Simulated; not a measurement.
Consider the formal exchange of groups at the Si–Te bond: `C=N[SiH2][TeH]` + `CNCO` → `C=N[SiH2]NC` + `OC[TeH]`.

Calculated with an electronic-structure code (gas phase, PBE0-D4/def2-TZVP geometries, no zero-point term in ΔE). CCSD(T)/CBS adds triple-zeta CCSD(T) − MP2 to the extrapolated MP2 energy (def2 sets, frozen cores). Functionals use def2-TZVPP. B3LYP here is the variant with VWN-RPA as its local correlation; programs differ in this. Elements past krypton have def2 core potentials. For Te outer-core shells are correlated without core-valence functions, which leaves a few kJ/mol of doubt a bond. One conformer a species, not always the lowest.

```
             level  ΔE (eV)
         r2SCAN-D4     0.14
           ωB97X-V     0.15
               PBE     0.17
             B3LYP     0.08
    MP2/def2-TZVPP     0.11
SCS-MP2/def2-TZVPP     0.08
CCSD(T)/def2-TZVPP     0.11
      HF/CBS(def2)     0.13
```

Q: What does CCSD(T)/CBS give? (Best estimate.)

A: The calculation gave: +0.10 eV. The listed levels differ from it by 0.04, 0.05, 0.07, -0.02, 0.01, -0.02, 0.01, 0.03 eV.

Largest T1 diagnostic among the species: 0.013.

In def2-TZVPP, CCSD(T) changes the Hartree–Fock value by −0.04 eV (the triples alone add −0.00 eV) and MP2 changes it by −0.04 eV. From PBE to PBE0 (25 % exact exchange), in def2-TZVPP and without D4, ΔE moves by +0.04 eV.

CCSD(T)/CBS has its own doubt, a few kJ/mol and more with outer-core shells, so smaller differences from it don't rank the levels.

Wall times of runs on species here (7 to 13 atoms): PBE0-D4/def2-TZVPP single point (4 runs), 2.3 to 4.4 s each; wB97X-V/def2-TZVPP single point (4 runs), 7 to 11 s each; PBE0-D4/def2-TZVP relaxation (4 runs), 19 to 57 s each; CCSD(T)/def2-TZVPP single point (4 runs), 60 s to 3.1 min each. They ran on 2 to 4 threads of various Arm Neoverse and Intel Xeon processors. The hosts were shared, and the program was a development build.
